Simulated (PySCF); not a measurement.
Calculated NMR parameters of C[SiH2][Si@H](C)F

```
Formula                               : C2H9FSi2
SMILES                                : C[SiH2][Si@H](C)F
InChI                                 : InChI=1S/C2H9FSi2/c1-4-5(2)3/h5H,4H2,1-2H3/t5-/m1/s1
Point group of the computed structure : C1
Degrees of unsaturation               : 0
Carbon signals                        : 2
Proton signals                        : 5
```

Structure with atom numbers: `[CH3:1][SiH2:2][Si@H:3]([CH3:4])[F:5]`; H(Xn) means a hydrogen on atom n. Ha(Si2) is pro-R; Hb(Si2) is pro-S.

Calculated, not measured (PySCF 2.14.0 with density-fitted response routines): geometry from GFN2-xTB, σ from GIAO-PBE0/pcSseg-1. Averaged over atoms made equivalent by symmetry, fast rotation or ring inversion, non-relativistic Hamiltonian, one computed conformer, isolated molecule.

References, each an isolated molecule treated in the same way: ¹H (σ = 31.72 ppm) and ¹³C (σ = 186.93 ppm) and ²⁹Si (σ = 349.16 ppm) against TMS; ¹⁹F (σ = 170.95 ppm) vs CFCl3.

```tsv
carbon	δC, type	δH (multiplicity)	HMBC from (2–3 bonds)	span of the C tensor (ppm)
C1	-10.2, CH3	0.22 (m)	H(Si3), Hb(Si2), Ha(Si2)	8
C4	3.0, CH3	0.46 (m)	H(Si3), Hb(Si2), Ha(Si2)	25
```

Other nuclei:
```
  atoms  nucleus                               environment  δ (ppm)  σ (ppm)
 H(Si3)       ¹H  hydrogen on a silicon bonded to C, F, Si     5.74    25.98
Hb(Si2)       ¹H     hydrogen on a silicon bonded to C, Si     4.08    27.64
Ha(Si2)       ¹H     hydrogen on a silicon bonded to C, Si     3.69    28.02
     F5      ¹⁹F                     fluorine bonded to Si   -230.1    401.1
    Si3     ²⁹Si             silicon bonded to C, F, Si, H     34.6    314.6
    Si2     ²⁹Si              silicon bonded to C, Si, 2 H    -82.2    431.4
```

Carbon types of the structure: 2 × CH3, leaving 3 H on heteroatoms. δC 3.0, -10.2: methyl carbon bonded to Si; an electropositive neighbour leaves it electron-rich and shielded. δH 5.74: hydrogen on a silicon bonded to C, F, Si. δH 4.08, 3.69: hydrogen on a silicon bonded to C, Si. δH 0.46, 0.22: hydrogen on a methyl carbon bonded to Si; an electropositive neighbour shields it, as in TMS itself.

Splittings by ¹⁹F in the carbon and heteronuclear signals aren't shown, as no couplings were computed. Shifts are as computed. Against solution values, carbons near 30 ppm lie about +3 ppm off and those near 130 ppm about +5 ppm (rms about the fit 2.1 ppm; single classes can miss by 10 ppm). Of 1328 compounds with measured shifts, 309 miss one by over three times the rms of a fit or turn the order of signals round; such compounds aren't used in these exercises. Signals without a measured value on file couldn't be tested in this way; 1H shifts scatter by 0.2 ppm about their fit, and single ones miss by 0.5 ppm. Unscaled 19F shifts against computed CFCl3 carry errors that often reach 10 to 50 ppm. No couplings were computed; multiplicities are counted from neighbouring protons, with m where these are inequivalent, close in shift, in a saturated or five-membered ring or joined by F or P, and br s for small geminal =CH2 splittings.

The PBE0/pcSseg-1 NMR shielding run behind this (14 atoms in its input) took 14 s of wall time on one thread of Intel Xeon Platinum 8488C, with a peak memory of 0.69 GiB. The host was shared, so the time is rough.
